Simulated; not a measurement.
Harmonic frequencies (cm⁻¹) at PBE0-D4/def2-TZVP from the program: 133, 226, 354, 405, 524, 541, 623, 677, 806, 826, 844, 1030, 1143, 1374, 1652, 2266, 3210, 3769.

Each molecule was computed in one conformer, which needn't be the lowest.

Q: Which molecule is it?
A. `OC1=C[SiH]1Cl`
B. `ClC1=CO[SiH2]1`
C. `[OH][Zn][SiH3]`
D. `FB1CC=N1`

A: A.

Wall-clock times of runs on species here: PBE0-D4/def2-TZVP vibrational analysis (4 runs), 89 s to 3.2 min each. They ran on 2 threads of various AMD EPYC and Arm Neoverse processors. Shared hosts; development build.
